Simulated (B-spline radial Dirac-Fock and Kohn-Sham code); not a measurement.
Calculated with a radial atomic solver, using a relativistic independent-particle model: LDA orbitals of the hole state, radiative multipoles to third order, Auger rates from the Coulomb interaction with a continuum orbital, Dirac-Fock energies. Free neutral atoms.

Task: Order these holes by natural width, smallest first.
A. Tl M4 (3d3/2)
B. Ts L3 (2p3/2)
C. Ra L3 (2p3/2)
D. Sr L3 (2p3/2)
E. Te M4 (3d3/2)

Result: E (0.566 eV), D (1.36 eV), A (2.58 eV), C (7.26 eV), B (17.3 eV).
